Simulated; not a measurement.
Reactions of `[CH3][SbH][S][AlH2]`.

Program: an electronic-structure code. Geometries: PBE0-D4/def2-TZVP. ΔE: electronic, gas phase. CCSD(T)/CBS adds triple-zeta CCSD(T) − MP2 to the extrapolated MP2 energy (def2 sets, frozen cores). This one scheme is used for every species, atoms too. For atomizations the MP2-based limit and the directly extrapolated one differ by several kJ/mol either way, and by 10 to 25 for some Ge, Se and Sn compounds, so smaller differences from it don't rank the levels. Functionals use def2-TZVPP. No spin–orbit coupling; open shells (•) take unrestricted orbitals. Spin–orbit coupling would lower the free atoms: a little for Al, C, S. def2 core potentials past Kr. Bonds to Ge, Sb, Se, Sn are less sure, by a few kJ/mol each and by 10 to 20 or more in all where they break to atoms, as the def2 sets lack core-valence functions. Scalar relativity is left out up to krypton. One conformer a species, not always the lowest. Close contacts that the SMILES don't draw, and that count in the energies: H···Al 1.96 Å in `[AlH2][SiH2][CH2][SnH3]`.

```tsv
reaction	PBE0-D4 (kJ/mol)	CCSD(T)/CBS(def2) (kJ/mol)
`[CH3][SbH][S][AlH2]` + `N[SiH2]O[SiH3]` → `[AlH2][NH][SiH2]O[SiH3]` + `[CH3][SbH][SH]`	27	23
`[CH3][SbH][S][AlH2]` → Al• + C• + 6 H• + S• + Sb•	2946	2979
`[CH3][SbH][S][AlH2]` + H₂ → `[CH3][SbH2]` + `[AlH2][SH]`	38	44
`[CH3][SbH][S][AlH2]` + `N=C=O` → `O=C=[N][AlH2]` + `[CH3][SbH][SH]`	-14	-18
`[CH3][SbH][S][AlH2]` + `CCN[SiH3]` → `CC[N]([AlH2])[SiH3]` + `[CH3][SbH][SH]`	33	28
`[CH3][SbH][S][AlH2]` + CH₃OH → `C[O][SbH][CH3]` + `[AlH2][SH]`	61	55
`[CH3][SbH][S][AlH2]` + H₂S → `[CH3][SbH][SH]` + `[AlH2][SH]`	7	10
`[CH3][SbH][S][AlH2]` + `[SiH3][CH2][SnH3]` → `[AlH2][SiH2][CH2][SnH3]` + `[CH3][SbH][SH]`	98	112
`[CH3][SbH][S][AlH2]` + `N[SiH2][GeH3]` → `[AlH2][NH][SiH2][GeH3]` + `[CH3][SbH][SH]`	24	20
`[CH3][SbH][S][AlH2]` + H₂Se → `[AlH2][SeH]` + `[CH3][SbH][SH]`	0	1
```

Largest T1 diagnostic: 0.018, for Al•.

Wall-clock times of runs on species here (2 to 15 atoms): PBE0-D4/def2-TZVPP single point (20 runs), 0.05 to 10 s each on 2 to 4 threads; PBE0-D4/def2-TZVP relaxation (20 runs), 0.15 s to 1.7 min each on 2 to 4 threads; CCSD(T)/def2-TZVPP single point (20 runs), 0.1 s to 19 min each on 2 to 4 threads, plus one NVIDIA H100 GPU for one of the runs; PBE0-D4/def2-TZVP vibrational analysis (19 runs), 0.15 s to 5.6 min each on 2 to 4 threads. They ran on various AMD EPYC, Arm Neoverse and Intel Xeon processors (where recorded). Some hosts and some GPUs were shared, so the times are rough. The program was a development build.
